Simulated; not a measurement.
The numbers below are computed, except where a source is named.
Task: The mean radii <r> (bohr) of the occupied orbitals of an atom or ion are listed with their occupations. Code: a radial shooting solver on a logarithmic mesh with Libxc functionals. Model: scalar-relativistic Kohn-Sham, Slater X-alpha with alpha = 0.933, spin-polarised, spherical densities, finite nucleus; Fermi nuclear charge, rms radius of each element as measured or else 0.836 A^(1/3) + 0.57 fm.

| orbital | occ. | <r> |
|---|---|---|
| 1s down | 1 | 0.01068 |
| 1s up | 1 | 0.01068 |
| 2s up | 1 | 0.04476 |
| 2s down | 1 | 0.04476 |
| 2p up | 3 | 0.04402 |
| 2p down | 3 | 0.04402 |
| 3s up | 1 | 0.1162 |
| 3s down | 1 | 0.1162 |
| 3p up | 3 | 0.1243 |
| 3p down | 3 | 0.1243 |
| 3d up | 5 | 0.1142 |
| 3d down | 5 | 0.1142 |
| 4s up | 1 | 0.2480 |
| 4s down | 1 | 0.2480 |
| 4p up | 3 | 0.2745 |
| 4p down | 3 | 0.2745 |
| 4d up | 5 | 0.2830 |
| 4d down | 5 | 0.2830 |
| 4f up | 7 | 0.2699 |
| 4f down | 7 | 0.2699 |
| 5s up | 1 | 0.4937 |
| 5s down | 1 | 0.4937 |
| 5p up | 3 | 0.5658 |
| 5p down | 3 | 0.5658 |
| 5d up | 5 | 0.6433 |
| 5d down | 5 | 0.6427 |
| 6s up | 1 | 1.043 |
| 6s down | 1 | 1.035 |
| 6p up | 3 | 1.310 |
| 6p down | 3 | 1.293 |
| 5f up | 7 | 0.8143 |
| 5f down | 7 | 0.8058 |
| 7s up | 1 | 2.536 |
| 6d up | 4 | 1.925 |
| 7s down | 1 | 2.687 |

Name the element and its charge. Open shells, if any, are filled with parallel spins first.

Result: Z = 107, bohrium, charge +1: Bh+ in [Rn] 5f14 6d4 7s2. The 1s radius gives Z: for a bare nucleus <r> = (2 gamma + 1)/(2Z) with gamma = sqrt(1 - (Z/c)^2), 0.01051 bohr for Z = 107, and screening makes it slightly larger (0.01068 here). The occupations add up to 106, and the charge is Z minus that.

Time and hardware: the calculation behind this took 0.46 s of wall time on one thread (processor not recorded).
